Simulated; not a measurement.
Reactions of CH6AlNO2 (`C[NH][Al]([OH])[OH]`).

Computed with an electronic-structure code on PBE0-D4/def2-TZVP structures; ΔE is electronic, products minus reactants. CCSD(T)/CBS is the MP2 limit (def2-TZVPP, def2-QZVPP) plus CCSD(T) − MP2 in def2-TZVPP, frozen cores. This one scheme is used for every species. Each species was taken in one conformer, which may not be the lowest.

(1) Order these by ΔE at CCSD(T)/CBS, lowest first. (Best estimate.)
A. `C[NH][Al]([OH])[OH]` + H₂S → `[OH][Al]([OH])[SH]` + CH₃NH₂
B. `C[NH][Al]([OH])[OH]` + `OC1(F)C=C1` → `COC1(F)C=C1` + `[NH2][Al]([OH])[OH]`
C. `C[NH][Al]([OH])[OH]` + `NC(=O)CO` → `C[NH][AlH][OH]` + `NC(=O)C(O)O`
D. `C[NH][Al]([OH])[OH]` + `O[SiH3]` → `[OH][Al]([OH])[O][SiH3]` + CH₃NH₂

Largest T1 diagnostic: 0.014, for `NC(=O)C(O)O`.

## Answers

(1) D (-17.8 kcal/mol), A (-6.0 kcal/mol), B (-0.4 kcal/mol), C (+41.9 kcal/mol).

Wall times of runs on species here: PBE0-D4/def2-TZVP vibrational analysis (7 runs), 2.9 s to 2.1 min each. They ran on 2 to 4 threads of AMD EPYC 7R13 or Arm Neoverse V2 (where recorded). Some shared hosts; development build.
